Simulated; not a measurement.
Reactions of H$_{4}$HfO$_{3}$Se, SMILES `[OH][Hf]([OH])([OH])[SeH]`.

Isolated molecules relaxed with PBE0-D4/def2-TZVP; ΔE leaves out vibrations. CCSD(T)/CBS is the MP2 limit (def2-TZVPP, def2-QZVPP) plus CCSD(T) − MP2 in def2-TZVPP, frozen cores. This one scheme is used for every species. DFT in def2-TZVPP. Elements past krypton have def2 core potentials. For Br, Hf, I, Se outer-core shells are correlated without core-valence functions, which leaves a few kJ/mol of doubt a bond. Scalar relativity is left out up to krypton. One conformer a species, not always the lowest.

| reaction | CCSD(T)/CBS(def2) (kJ/mol) |
| --- | --- |
| `[OH][Hf]([OH])([OH])[SeH]` + H₂S → `[OH][Hf]([OH])([OH])[SH]` + H₂Se | ? |
| `[OH][Hf]([OH])([OH])[SeH]` + H–F → `[OH][Hf]([OH])([OH])[F]` + H₂Se | ? |
| `[OH][Hf]([OH])([OH])[SeH]` + H₂Se → `[OH][Hf]([OH])([SeH])[SeH]` + H₂O | 17 |
| `[OH][Hf]([OH])([OH])[SeH]` + CH₃OH → `C[O][Hf]([OH])([OH])[SeH]` + H₂O | ? |
| `[OH][Hf]([OH])([OH])[SeH]` + HI → `[OH][Hf]([OH])([OH])[I]` + H₂Se | -55 |
| `[OH][Hf]([OH])([OH])[SeH]` + `N=C=O` → `O=C=[N][Hf]([OH])([OH])[OH]` + H₂Se | -34 |
| `[OH][Hf]([OH])([OH])[SeH]` + H–F → `[OH][Hf]([OH])([F])[SeH]` + H₂O | -49 |
| `[OH][Hf]([OH])([OH])[SeH]` + HBr → `[OH][Hf]([OH])([OH])[Br]` + H₂Se | -64 |
| `[OH][Hf]([OH])([OH])[SeH]` + H₂O → `[OH][Hf]([OH])([OH])[OH]` + H₂Se | -12 |

**Question.** Fill in the missing values. (Estimate.)

**Answer.** The program gave: `[OH][Hf]([OH])([OH])[SeH]` + H₂S → `[OH][Hf]([OH])([OH])[SH]` + H₂Se: +10.7 kJ/mol; `[OH][Hf]([OH])([OH])[SeH]` + H–F → `[OH][Hf]([OH])([OH])[F]` + H₂Se: -67.0 kJ/mol; `[OH][Hf]([OH])([OH])[SeH]` + CH₃OH → `C[O][Hf]([OH])([OH])[SeH]` + H₂O: -14.1 kJ/mol.

Largest T1 diagnostic: 0.018, for `N=C=O`.

Wall-clock times of runs on species here (2 to 12 atoms): PBE0-D4/def2-TZVPP single point (18 runs), 0.15 to 14 s each on 2 to 4 threads; PBE0-D4/def2-TZVP vibrational analysis (17 runs), 0.8 s to 4.1 min each on 2 to 4 threads, plus one NVIDIA H100 GPU for one of the runs. They ran on various AMD EPYC, Arm Neoverse and Intel Xeon processors (where recorded). Some hosts and some GPUs were shared with other jobs. The program was a development build.
